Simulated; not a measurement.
`C[SiH2][O][GeH2][CH3]` and `C[SiH2]OP` differ in one atom or group.

PBE0-D4/def2-TZVP geometries, multiplicity 1. Each molecule was computed in one conformer, which needn't be the lowest.

Scalar relativity is left out up to krypton.

```csv
property,`C[SiH2][O][GeH2][CH3]`
HOMO energy (PBE/def2-TZVPP) / eV,-6.63
HOMO–LUMO gap (B3LYP/def2-TZVPP) / eV,8.01
size of the dipole moment (ωB97M-V/def2-TZVPP) / D,1.95
HOMO–LUMO gap (PBE0/def2-TZVPP) / eV,8.45
HOMO energy (PBE0/def2-TZVPP) / eV,-8.03
LUMO energy (PBE/def2-TZVPP) / eV,-0.48
```

What does the change do to each property? (An estimate is asked.)

Computed: 
| property | `C[SiH2]OP` | shift |
| --- | --- | --- |
| HOMO energy (PBE/def2-TZVPP) / eV | -5.91 | 0.72 |
| HOMO–LUMO gap (B3LYP/def2-TZVPP) / eV | 6.44 | -1.57 |
| size of the dipole moment (ωB97M-V/def2-TZVPP) / D | 0.80 | -1.15 |
| HOMO–LUMO gap (PBE0/def2-TZVPP) / eV | 6.85 | -1.60 |
| HOMO energy (PBE0/def2-TZVPP) / eV | -7.13 | 0.90 |
| LUMO energy (PBE/def2-TZVPP) / eV | -1.23 | -0.75 |

With PBE0 the HOMO rises by 0.90 eV and the LUMO falls by 0.70 eV, so the gap narrows by about 1.60 eV. PBE moves the HOMO by 0.72 eV and ωB97M-V by 0.94 eV. Dipoles are sizes alone; their direction can turn.

B3LYP here is the variant with VWN-RPA as its local correlation; programs differ in this.

Positive LUMOs are unbound, so they and the gaps depend on the basis.

Wall-clock times of runs on species here (11 to 15 atoms): PBE0-D4/def2-TZVPP single point (2 runs), 2.6 to 6 s each on 2 to 4 threads, plus one NVIDIA H100 GPU for one of the runs; PBE0-D4/def2-TZVP relaxation (2 runs), 44 to 85 s each on 2 to 4 threads, plus one NVIDIA H100 GPU for one of the runs. They ran on AMD EPYC 7R13 or Arm Neoverse V1. The hosts and some GPUs were shared, and the program was a development build.
